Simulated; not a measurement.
Reaction (formal exchange of groups at a B–O bond): `COB(N)OC` + `CC(C)N` → `COB(N)N` + `COC(C)C`

Isolated molecules relaxed with PBE0-D4/def2-TZVP; ΔE leaves out vibrations. CBS: MP2 limit from def2 TZ/QZ plus the TZ coupled-cluster correction, frozen cores. DFT in def2-TZVPP. B3LYP here is the variant with VWN-RPA as its local correlation; programs differ in this. HSE06 is defined as in plane-wave codes. One conformer a species, not always the lowest.

```csv
level,ΔE (kJ/mol),difference from CCSD(T)/CBS
r2SCAN0-D4,30.1,-2.1
HSE06-D4,29.1,-3.1
PBE,27.5,-4.7
PBE0,29.2,-3.0
B3LYP,29.5,-2.7
r2SCAN0,30.2,-2.0
BHLYP,31.3,-0.9
RPA@PBE/def2-TZVPP,34.4,2.2
MP2/def2-SVP,41.4,9.2
CCSD(T)/def2-SVP,40.8,8.6
HF/def2-TZVPP,34.9,2.7
SCS-MP2/def2-TZVPP,34.0,1.8
MP2/def2-QZVPP,32.8,0.6
SCS-MP2/def2-QZVPP,33.6,1.4
MP2/CBS(def2),32.3,0.1
CCSD/CBS(def2),32.8,0.6
CCSD(T)/CBS,32.2,0
```

Largest T1 diagnostic among the species: 0.011.

At CCSD(T), def2-SVP lies +8.6 kJ/mol from the extrapolated value and def2-TZVPP +1.1 kJ/mol. Leaving LDA and LC-ωPBE aside and taking each functional with its dispersion term where it has one, the values, not all of them listed here, spread over 4.3 kJ/mol, from PBE-D4 to PBE-QIDH.

CCSD(T)/CBS has its own doubt, a few kJ/mol and more with outer-core shells, so smaller differences from it don't rank the levels.

Wall times of runs on species here (12 to 15 atoms): LC-wPBE/def2-TZVPP single point (4 runs), 1.9 to 2.7 s each; r2SCAN0-D4/def2-TZVPP single point (4 runs), 3.2 to 5.5 s each; MP2/def2-QZVPP single point (4 runs), 19 to 37 s each; CCSD(T)/def2-TZVPP single point (4 runs), 1.7 to 14 min each. They ran on 4 to 8 threads of Arm Neoverse V1 or Arm Neoverse V2. The hosts were shared, and the program was a development build.
